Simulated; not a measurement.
The gradient vanishes at this geometry of Ga(Me)Cl.

```xyz
6

Ga     0.9949    -0.3893    -0.9038
C     -0.7237    -0.0622     0.0689
H     -0.6253    -0.5024     1.0635
H     -1.5712    -0.4967    -0.4578
H     -0.8458     1.0190     0.1623
Cl     2.7711     0.4314     0.0670
```
Charge 0, spin multiplicity 2.

### Question
Minimum or saddle, according to PBE0/def2-TZVP, unrestricted?

### Answer
Minimum. Modes (cm⁻¹): 56, 132, 377, 509, 621, 723 (the lowest ones). At this point <S²> = 0.75.
